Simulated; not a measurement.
A nudged elastic band was laid between two geometries of AlCl2H + H3Si (8 atoms, charge 0, multiplicity 2).

These are results of UKS PBE0-D4/6-31G*, not measurements.

```
movable images  : 9
climbing image  : yes
spring          : 5.0 eV/Å²
optimiser       : quadratic models (default)
start path      : through a guess of the saddle point
force threshold : 0.05 eV/Å
iteration limit : 48
end points      : relaxed
```

First end point:

```xyz
8
Properties=species:S:1:pos:R:3
Al 0.000 0.000 -0.606
H 0.000 0.000 0.965
Cl 1.791 0.000 -1.684
Cl -1.792 0.000 -1.684
Si 0.002 0.000 4.243
H -0.767 -1.194 4.695
H 1.417 -0.067 4.701
H -0.651 1.261 4.693
```

Last end point:

```xyz
8
Properties=species:S:1:pos:R:3
Al 0.000 0.000 -0.670
H 0.001 0.000 2.413
Cl 1.813 0.000 -1.758
Cl -1.814 0.000 -1.756
Si 0.000 0.000 3.908
H -0.759 -1.182 4.395
H 1.403 -0.066 4.396
H -0.645 1.249 4.394
```

Question: Which bonds break or form, and what moves?

Answer: Bonds broken: Al1–H2. Bonds formed: H2–Si5. AlCl2H + H3Si becomes AlCl2 + H4Si.

Question: What energy profile does the band end with?

Answer: The forces met the threshold. The highest image is number 4 of 0 to 10, 0.061 eV above the first end and 0.510 eV above the last; the last end lies 0.449 eV below the first. A vibrational analysis at the climbing image gives 2 clearly imaginary modes (165i, 53i cm⁻¹): a point of higher order. A lower path may pass nearby, or the ends, which weren't checked, may share the extra mode.

```csv
image,path coordinate (Å),energy (eV),Al1–H2 (Å),H2–Si5 (Å)
0,0.00,0.000,1.57,3.28
1,0.36,0.004,1.57,3.02
2,0.73,0.016,1.58,2.77
3,1.09,0.040,1.60,2.50
4,1.45,0.061,1.65,2.19
5,1.73,-0.043,1.90,1.84
6,2.02,-0.342,2.22,1.56
7,2.30,-0.409,2.48,1.51
8,2.58,-0.433,2.68,1.50
9,2.87,-0.445,2.88,1.50
10,3.15,-0.449,3.08,1.49
```

Question: What is the geometry of the highest image?

Answer: 
```xyz
8
Properties=species:S:1:pos:R:3
Al 0.000 0.000 -0.115
H 0.002 0.000 1.539
Cl 1.800 0.000 -1.197
Cl -1.801 0.000 -1.193
Si 0.001 0.000 3.727
H -0.766 -1.192 4.185
H 1.415 -0.067 4.191
H -0.650 1.259 4.184
```

Run time: 4.7 min on 2 threads of Intel(R) Xeon(R) Platinum 8375C CPU @ 2.90GHz (Ice Lake), with other jobs on the host, peak memory 0.28 GiB.
